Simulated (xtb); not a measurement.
xtb input (GFN2-xTB):

```bash
xtb mol.xyz --gfn 2 --sp --chrg 0 --uhf 2
```
mol.xyz:
```
12

C      2.88887782    -0.12196154     0.02848622
C      1.50410566    -0.00348332    -0.57444304
O      0.54113885    -0.07019006     0.47019008
Ge    -1.19387368     0.04425519     0.04858533
H      2.99266576    -1.06981594     0.55834154
H      3.06511891     0.68818671     0.73739062
H      3.65117070    -0.07385413    -0.75232466
H      1.41124385     0.94568645    -1.11980203
H      1.33877550    -0.81268506    -1.29888868
H     -1.92854761    -0.06196239     1.38877775
H     -1.45504820     1.39549588    -0.64925841
H     -1.55843282    -1.11302797    -0.90474658
```

Output:

```
           -------------------------------------------------
          |                Calculation Setup                |
           -------------------------------------------------

           -------------------------------------------------
          |                 G F N 2 - x T B                 |
           -------------------------------------------------

        Reference                      10.1021/acs.jctc.8b01176
      * Hamiltonian:
        H0-scaling (s, p, d)           1.850000    2.230000    2.230000
        zeta-weighting                 0.500000
      * Dispersion:
        s8                             2.700000
        a1                             0.520000
        a2                             5.000000
        s9                             5.000000
      * Repulsion:
        kExp                           1.500000    1.000000
        rExp                           1.000000
      * Coulomb:
        alpha                          2.000000
        third order                    shell-resolved
        anisotropic                    true
        a3                             3.000000
        a5                             4.000000
        cn-shift                       1.200000
        cn-exp                         4.000000
        max-rad                        5.000000

          ...................................................
          :                      SETUP                      :
          :.................................................:
          :  # basis functions                  30          :
          :  # atomic orbitals                  29          :
          :  # shells                           17          :
          :  # electrons                        26          :
          :  max. iterations                   250          :
          :  Hamiltonian                  GFN2-xTB          :
          :  restarted?                      false          :
          :  GBSA solvation                  false          :
          :  PC potential                    false          :
          :  electronic temp.          300.0000000     K    :
          :  accuracy                    1.0000000          :
          :  -> integral cutoff          0.2500000E+02      :
          :  -> integral neglect         0.1000000E-07      :
          :  -> SCF convergence          0.1000000E-05 Eh   :
          :  -> wf. convergence          0.1000000E-03 e    :
          :  Broyden damping             0.4000000          :
          :  net charge                          0          :
          :  unpaired electrons                  2          :
          ...................................................

 iter      E             dE          RMSdq      gap      omega  full diag
   1    -13.8527566 -0.138528E+02  0.817E+00    0.47       0.0  T
   2    -13.6794816  0.173275E+00  0.108E+01    1.40       1.0  T
   3    -14.1736369 -0.494155E+00  0.335E+00    0.76       1.0  T
   4    -14.1433705  0.302665E-01  0.234E+00    0.66       1.0  T
   5    -14.1125241  0.308463E-01  0.448E+00    0.86       1.0  T
   6    -14.1699578 -0.574337E-01  0.136E+00    0.75       1.0  T
   7    -14.1777706 -0.781271E-02  0.653E-01    0.71       1.0  T
   8    -14.1775174  0.253205E-03  0.599E-01    0.72       1.0  T
   9    -14.1781363 -0.618945E-03  0.370E-01    0.71       1.0  T
  10    -14.1781924 -0.561045E-04  0.285E-01    0.71       1.0  T
  11    -14.1782419 -0.494563E-04  0.150E-01    0.71       1.0  T
  12    -14.1782557 -0.138133E-04  0.589E-02    0.71       1.0  T
  13    -14.1782705 -0.148315E-04  0.117E-02    0.71       2.5  T
  14    -14.1782706 -0.650001E-07  0.114E-02    0.71       2.5  T
  15    -14.1782706 -0.138466E-07  0.787E-03    0.71       3.7  T
  16    -14.1782706 -0.342201E-07  0.585E-03    0.71       4.9  T
  17    -14.1782706 -0.274008E-07  0.327E-03    0.71       8.8  T
  18    -14.1782707 -0.101305E-07  0.358E-04    0.71      80.7  T
  19    -14.1782707 -0.466930E-09  0.894E-05    0.71     322.7  T

   *** convergence criteria satisfied after 19 iterations ***

         #    Occupation            Energy/Eh            Energy/eV
      -------------------------------------------------------------
         1        2.0000           -0.6832823             -18.5931
       ...           ...                  ...                  ...
         8        2.0000           -0.4740633             -12.8999
         9        2.0000           -0.4720494             -12.8451
        10        2.0000           -0.4349942             -11.8368
        11        2.0000           -0.4332248             -11.7886
        12        1.8643           -0.4143237             -11.2743
        13        1.1357           -0.4108064             -11.1786
        14        1.0000           -0.0979991              -2.6667 (HOMO)
        15        0.0000           -0.0718011              -1.9538 (LUMO)
        16                         -0.0670149              -1.8236
        17                         -0.0386997              -1.0531
        18                          0.0426523               1.1606
        19                          0.0504387               1.3725
       ...                                ...                  ...
        29                          1.0597109              28.8362
      -------------------------------------------------------------
                  HL-Gap            0.0261980 Eh            0.7129 eV
             Fermi-level           -0.2487341 Eh           -6.7684 eV

 transition dipole moment (au) for excitation:          13          14
     X       Y       Z
   0.0102   0.2471   0.0252  total (au/Debye):    0.249   0.632
 dE (eV)             :    8.512
 oscillator strength :  0.18222E-01

 SCC (total)                   0 d,  0 h,  0 min,  0.009 sec
 SCC setup                      ...        0 min,  0.000 sec (  1.322%)
 Dispersion                     ...        0 min,  0.000 sec (  0.692%)
 classical contributions        ...        0 min,  0.000 sec (  0.246%)
 integral evaluation            ...        0 min,  0.001 sec ( 12.969%)
 iterations                     ...        0 min,  0.004 sec ( 50.686%)
 molecular gradient             ...        0 min,  0.002 sec ( 20.600%)
 printout                       ...        0 min,  0.001 sec ( 13.287%)

         :::::::::::::::::::::::::::::::::::::::::::::::::::::
         ::                     SUMMARY                     ::
         :::::::::::::::::::::::::::::::::::::::::::::::::::::
         :: total energy             -14.058534868456 Eh    ::
         :: gradient norm              0.159842799448 Eh/a0 ::
         :: HOMO-LUMO gap              0.712884241342 eV    ::
         ::.................................................::
         :: SCC energy               -14.178267337584 Eh    ::
         :: -> isotropic ES            0.018688616480 Eh    ::
         :: -> anisotropic ES          0.003542050974 Eh    ::
         :: -> anisotropic XC          0.008188743913 Eh    ::
         :: -> dispersion             -0.005360290163 Eh    ::
         :: repulsion energy           0.119732469128 Eh    ::
         :: add. restraining           0.000000000000 Eh    ::
         :: total charge               0.000000000415 e     ::
         :::::::::::::::::::::::::::::::::::::::::::::::::::::

           -------------------------------------------------
          |                Property Printout                |
           -------------------------------------------------

    * Orbital Energies and Occupations

         #    Occupation            Energy/Eh            Energy/eV
      -------------------------------------------------------------
         1        2.0000           -0.6832823             -18.5931
         2        2.0000           -0.6352392             -17.2857
         3        2.0000           -0.5930898             -16.1388
         4        2.0000           -0.5819755             -15.8364
         5        2.0000           -0.5418217             -14.7437
         6        2.0000           -0.5266892             -14.3319
         7        2.0000           -0.5087360             -13.8434
         8        2.0000           -0.4740633             -12.8999
         9        2.0000           -0.4720494             -12.8451
        10        2.0000           -0.4349942             -11.8368
        11        2.0000           -0.4332248             -11.7886
        12        1.8643           -0.4143237             -11.2743
        13        1.1357           -0.4108064             -11.1786
        14        1.0000           -0.0979991              -2.6667 (HOMO)
        15        0.0000           -0.0718011              -1.9538 (LUMO)
        16                         -0.0670149              -1.8236
        17                         -0.0386997              -1.0531
        18                          0.0426523               1.1606
        19                          0.0504387               1.3725
        20                          0.1097905               2.9876
        21                          0.1419980               3.8640
        22                          0.1683891               4.5821
        23                          0.1998747               5.4389
        24                          0.2065014               5.6192
        25                          0.2388549               6.4996
       ...                                ...                  ...
        29                          1.0597109              28.8362
      -------------------------------------------------------------
                  HL-Gap            0.0261980 Eh            0.7129 eV
             Fermi-level           -0.2487341 Eh           -6.7684 eV

     #   Z          covCN         q      C6AA      α(0)
     1   6 C        3.750    -0.107    22.614     6.782
     2   6 C        3.749     0.084    19.253     6.258
     3   8 O        1.627    -0.305    19.113     5.901
     4  32 Ge       3.636     0.009   172.162    23.575
     5   1 H        0.924     0.052     2.290     2.367
     6   1 H        0.924     0.052     2.290     2.367
     7   1 H        0.924     0.029     2.598     2.521
     8   1 H        0.923     0.047     2.353     2.399
     9   1 H        0.923     0.047     2.353     2.399
    10   1 H        0.930     0.002     3.026     2.720
    11   1 H        0.926     0.045     2.388     2.416
    12   1 H        0.926     0.045     2.388     2.416

 Mol. C6AA /au·bohr⁶  :       1516.732395
 Mol. C8AA /au·bohr⁸  :      56098.082468
 Mol. α(0) /au        :         62.121043

Wiberg/Mayer (AO) data.
largest (>0.10) Wiberg bond orders for each atom

 ---------------------------------------------------------------------------
     #   Z sym  total        # sym  WBO       # sym  WBO       # sym  WBO
 ---------------------------------------------------------------------------
     1   6 C    3.994 --     2 C    1.022     7 H    0.981     6 H    0.979
                             5 H    0.979
     2   6 C    3.963 --     1 C    1.022     3 O    0.992     8 H    0.920
                             9 H    0.920
     3   8 O    2.218 --     2 C    0.992     4 Ge   0.924    11 H    0.101
                            12 H    0.101
     4  32 Ge   3.185 --     3 O    0.924    10 H    0.771    12 H    0.686
                            11 H    0.686
     5   1 H    0.996 --     1 C    0.979
     6   1 H    0.996 --     1 C    0.979
     7   1 H    0.998 --     1 C    0.981
     8   1 H    0.983 --     2 C    0.920
     9   1 H    0.983 --     2 C    0.920
    10   1 H    0.897 --     4 Ge   0.771
    11   1 H    0.899 --     4 Ge   0.686     3 O    0.101
    12   1 H    0.899 --     4 Ge   0.686     3 O    0.101
 ---------------------------------------------------------------------------

Topologies differ in total number of bonds
Writing topology from bond orders to xtbtopo.mol

molecular dipole:
Note: The following floating-point exceptions are signalling: IEEE_UNDERFLOW_FLAG IEEE_DENORMAL
normal termination of xtb
                 x           y           z       tot (Debye)
 q only:        0.106       0.059      -0.623
   full:        1.198       0.025      -0.732       3.569
molecular quadrupole (traceless):
                xx          xy          yy          xz          yz          zz
 q only:        2.493      -0.096      -1.037      -0.484       0.063      -1.456
  q+dip:       -4.476       0.354       3.023      -0.428       0.181       1.453
   full:       -4.416       0.467       3.204      -1.478       0.268       1.212

           -------------------------------------------------
          | TOTAL ENERGY              -14.058534868456 Eh   |
          | GRADIENT NORM               0.159842799448 Eh/α |
          | HOMO-LUMO GAP               0.712884241342 eV   |
           -------------------------------------------------

------------------------------------------------------------------------
------------------------------------------------------------------------
 total:
 SCF:
```
